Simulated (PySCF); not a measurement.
Isomers of C8H14NP, one GFN2-xTB conformer each. Single-point energies are computed at PBE0/pcSseg-1 (PySCF, gas phase, no added dispersion term), electronic only.

```tsv
SMILES	GFN2-xTB relative energy (kcal/mol)
N#CCCPC1CCCC1	22.1
C1=CP(N2CCCC2)CC1	0.0
N#CCPC1CCCCC1	16.0
```

Conformers: `[N:1]#[C:2][CH2:3][CH2:4][PH:5][CH:6]1[CH2:7][CH2:8][CH2:9][CH2:10]1` with C2–C3–C4–P5 180°, C3–C4–P5–C6 -171°, C4–P5–C6–C7 163°, P5–C6–C7–C8 152°, C6–C7–C8–C9 -42°, C7–C8–C9–C10 37°, C8–C9–C10–C6 -18°; `[CH:1]1=[CH:2][P:3]([N:4]2[CH2:5][CH2:6][CH2:7][CH2:8]2)[CH2:9][CH2:10]1` with C2–P3–N4–C5 -106°, C1–C2–P3–N4 -100°, P3–N4–C5–C6 97°, N4–C5–C6–C7 32°, C5–C6–C7–C8 -11°; `[N:1]#[C:2][CH2:3][PH:4][CH:5]1[CH2:6][CH2:7][CH2:8][CH2:9][CH2:10]1` with C2–C3–P4–C5 -76°, C3–P4–C5–C6 50°, P4–C5–C6–C7 174°, C5–C6–C7–C8 58°, C6–C7–C8–C9 -58°, C7–C8–C9–C10 57°.

What does PBE0/pcSseg-1 give for the same structures?

| SMILES | PBE0/pcSseg-1 E (Eh) | PBE0/pcSseg-1 (kcal/mol) | GFN2-xTB (kcal/mol) | point group |
| --- | --- | --- | --- | --- |
| N#CCPC1CCCCC1 | -708.74054 | 0.0 | 16.0 | C1 |
| N#CCCPC1CCCC1 | -708.73218 | 5.2 | 22.1 | C1 |
| C1=CP(N2CCCC2)CC1 | -708.73030 | 6.4 | 0.0 | C1 |

GFN2-xTB puts C1=CP(N2CCCC2)CC1 lowest instead; measured from each level's own lowest isomer, the values differ by up to 16.9 kcal/mol (N#CCCPC1CCCC1: 22.1 against 5.2). As drawn, the lowest has a C≡N group, which the highest lacks; the highest has a C=C bond outside aromatic rings, which the lowest lacks. Neighbours under 2.5 kcal/mol apart (N#CCCPC1CCCC1 and C1=CP(N2CCCC2)CC1) can change places with a better method, another conformer or zero-point energy.

Which frontier levels, dipoles and rotational constants go with these structures?

```
           SMILES  HOMO (eV, PBE0/pcSseg-1)  LUMO (eV)  dipole (D)       A, B, C (MHz)
    N#CCPC1CCCCC1                     -7.23       0.24        3.36  1810, 750.3, 614.0
    N#CCCPC1CCCC1                     -7.30       0.23        4.07  3278, 423.8, 398.1
C1=CP(N2CCCC2)CC1                     -6.27      -0.07        1.70  2279, 868.8, 797.8
```

Run times: 3 timed runs behind this (PBE0/pcSseg-1 NMR shielding; inputs of 24 atoms) needed 45 to 56 s of wall time each, on one thread of various Arm Neoverse and Intel Xeon processors. The hosts were shared, so the times are rough.
